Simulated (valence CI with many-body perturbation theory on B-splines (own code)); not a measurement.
Values are calculated unless marked as measured or tabulated.
## Sg³⁴⁺: what the settings do

Level of theory: relativistic CI+MBPT: four valence electrons over a frozen Dirac-Fock core [Xe] 4f14, a basis of 6 s, 6 p, 5 d, 5 f, 1 g functions for each j, with the one-electron correlation potential Σ1, the two-electron term Σ2, the three-electron term Σ3, Breit, model QED; selected CI, second order for the rest, scaled by the run's own slope (own B-spline code, finite nucleus).

The last digits are not significant, and no measured levels were compared; by estimate large intervals hold to a few tenths of a per cent, small ones and those within an open d or f shell to about a per cent. Only levels of the ground parity were solved; by the run's estimate the other parity begins above the list, which can be wrong where configurations are misplaced.

The reference run has the lowest level (5d3/2^4) J=0 and an ionisation energy of 1143.69 eV. Its largest variational space holds 8379 state functions.

Levels are named by their leading jj configuration (3d3/2^4 stands for four electrons in 3d with j = 3/2), which in mixed levels can hold well under half, so a name can repeat and another be missing. Letters in brackets count levels of one name in rising energy.

Changed runs:
A. correlating orbitals by l 3 3 3 3 1 → 1 6 3 1 1
B. hole-hole ladder in Σ2 on → off
C. natural orbitals for correlation on → off
D. Davidson iteration limit 60 → 1 (bad on purpose)

Excitation energies of the reference run in cm⁻¹, and shifts in cm⁻¹:

```
                    Level  Reference       A      B      C        D
      (5d3/2^3 5d5/2) J=1     203970     -54  -1328   -191      +45
      (5d3/2^3 5d5/2) J=4     235222     -46  -1859    -36     +254
      (5d3/2^3 5d5/2) J=2     240937     -41   -854    -35     +260
      (5d3/2^3 5d5/2) J=3     248160     -39  -1185   -0.5     +231
(5d3/2^2 5d5/2^2) J=2 [a]     429085     -77  -1822   -215     +147
(5d3/2^2 5d5/2^2) J=0 [a]     429751     -52  -1050   -207     +5.7
(5d3/2^2 5d5/2^2) J=4 [a]     438770     -87  -2696   -209     +178
(5d3/2^2 5d5/2^2) J=3 [a]     441034     -88  -2281   -212     +200
    (5d3/2^2 5d5/2^2) J=5     452561     -94  -3302   -140     +115
    (5d3/2^2 5d5/2^2) J=1     461980     -59   -910    -68     +103
    (5d3/2^2 5d5/2^2) J=6     461983    -100  -3889   -100      +76
(5d3/2^2 5d5/2^2) J=3 [b]     469184     -65  -1431    -31     +268
   Ionisation energy (eV)    1143.69  -0.015  -0.32  -0.05  -0.0023
```

Run D: The Davidson iterations stopped at their limit.

Timing: 5 timed runs behind this (1 unconverged or failed) lasted 47 to 52 s of wall time each (median 51 s), on one thread of Arm Neoverse V2. The hosts were shared, so the times are rough.
